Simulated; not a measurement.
A set of 12 reactions (redistribution), with CCSD(T)/CBS values in kJ/mol:

```tsv
reaction	ΔE
`O[SiH](O)S[SiH](O)F` + `[CH3][Al]([SiH3])[Cl]` → `[CH3][Al]([Cl])[SiH](O)F` + `O[SiH](O)S[SiH3]`	42.7
`[SH][In]([Br])[Br]` + `[NH2][Ga]([F])[SH]` → `[F][In]([Br])[Br]` + `[NH2][Ga]([SH])[SH]`	39.9
`[SiH3]S[SiH2]Cl` + `FCO[SiH2]F` → `FCO[SiH3]` + `F[SiH2]S[SiH2]Cl`	15.7
`CBB(C)F` + `OCN[SiH3]` → `CBNCO` + `CB(F)[SiH3]`	-105.4
`NC([SiH3])[SiH2]O` + `CO[SiH2][SnH3]` → `O[SiH2][SiH2][SnH3]` + `COC(N)[SiH3]`	134.7
`C[NH][GeH]([OH])[Cl]` + `COCS[SiH3]` → `C[O][GeH]([OH])[Cl]` + `CNCS[SiH3]`	-31.4
`F[Si](F)(Cl)Br` + `C[SiH](N)Br` → `F[Si](F)(Br)Br` + `C[SiH](N)Cl`	4.4
`[CH3][GeH2][Se]C` + `CC=[Se]` → `[CH3][GeH2][CH]=[Se]` + `C[Se]C`	86.2
`C[SiH]([SiH3])[SbH2]` + `S[CH2][GeH2][Cl]` → `C[SiH](Cl)[SbH2]` + `[SiH3][GeH2][CH2]S`	-32.7
`O[SiH2][SiH2]F` + `F[SiH2]P[SiH3]` → `O[SiH2]P[SiH3]` + `F[SiH2][SiH2]F`	-1.6
`B[SiH2]C(O)F` + `C[SiH2][SiH](C)Cl` → `B[SiH2][SiH](C)Cl` + `C[SiH2]C(O)F`	-5.0
`O=[C](S)[SbH2]` + `C[CH](C)[AlH][OH]` → `C[CH](C)[SbH2]` + `O=[C](S)[AlH][OH]`	-9.9
```

Calculated with an electronic-structure code (gas phase, PBE0-D4/def2-TZVP geometries, no zero-point term in ΔE). CCSD(T)/CBS adds triple-zeta CCSD(T) − MP2 to the extrapolated MP2 energy (def2 sets, frozen cores). This one scheme is used for every species. DFT in def2-TZVPP. B3LYP here is the variant with VWN-RPA as its local correlation; programs differ in this. def2 core potentials past Kr. For Br, Ga, Ge, In, Sb, Se, Sn outer-core shells are correlated without core-valence functions, which leaves a few kJ/mol of doubt a bond. Scalar relativity is left out up to krypton. Each species was taken in one conformer, which may not be the lowest. Close contacts that the SMILES don't draw, and that count in the energies: Cl···B 2.25 Å in `B[SiH2][SiH](C)Cl`.

Problem. Give the mean, mean absolute and largest difference (level minus CCSD(T)/CBS, kJ/mol) for: PBE-D4, r2SCAN-D4, PBE0-D4, B3LYP-D4, ωB97X-V, r2SCAN, PBE0, MP2/def2-TZVPP, CCSD(T)/def2-TZVPP, HF/def2-QZVPP, MP2/def2-QZVPP, SCS-MP2/def2-QZVPP, MP2/CBS(def2), CCSD/CBS(def2). (Best estimate.)

Solution. Computed: 
```
             level  mean  mean absolute  largest
            PBE-D4  -3.2            7.0    -25.3
         r2SCAN-D4   0.1            4.4      9.2
           PBE0-D4  -0.6            5.2    -16.8
          B3LYP-D4   0.9            2.6      7.2
           ωB97X-V   0.7            2.2     -6.6
            r2SCAN   0.1            4.4      9.3
              PBE0  -0.7            5.2    -17.7
    MP2/def2-TZVPP   0.9            2.6      9.7
CCSD(T)/def2-TZVPP   0.3            1.8      6.2
     HF/def2-QZVPP   7.4           10.2     44.3
    MP2/def2-QZVPP   0.7            2.5     11.4
SCS-MP2/def2-QZVPP   1.3            3.1     11.0
     MP2/CBS(def2)   0.6            2.7     11.7
    CCSD/CBS(def2)   1.3            1.8      7.8
```

The largest T1 diagnostic in the set is 0.017, for `O=[C](S)[AlH][OH]` (customary mark 0.02).

CCSD(T)/CBS is a level of theory with its own doubt, and the functionals carry their triple-zeta basis error, so these figures describe this set and don't rank the functionals.

Wall times of runs on species here (4 to 14 atoms): PBE-D4/def2-TZVPP single point (48 runs), 1.4 to 6.5 s each on 2 to 4 threads, plus one NVIDIA H100 GPU for 2 of the runs; r2SCAN-D4/def2-TZVPP single point (48 runs), 2.1 to 12 s each on 2 to 4 threads, plus one NVIDIA H100 GPU for 2 of the runs; wB97X-V/def2-TZVPP single point (48 runs), 2.1 to 21 s each on 2 to 4 threads, plus one NVIDIA H100 GPU for 2 of the runs; MP2/def2-QZVPP single point (45 runs), 3.1 to 56 s each on 2 to 4 threads, plus one NVIDIA H100 GPU for 5 of the runs; PBE0-D4/def2-TZVP relaxation (48 runs), 11 s to 2.3 min each on 2 to 4 threads, plus one NVIDIA H100 GPU for 5 of the runs; PBE0-D4/def2-TZVP vibrational analysis (28 runs), 47 s to 7.1 min each on 2 to 4 threads, plus one NVIDIA H100 GPU for one of the runs. They ran on various AMD EPYC, Arm Neoverse and Intel Xeon processors (where recorded). Some hosts and some GPUs were shared, and the program was a development build.
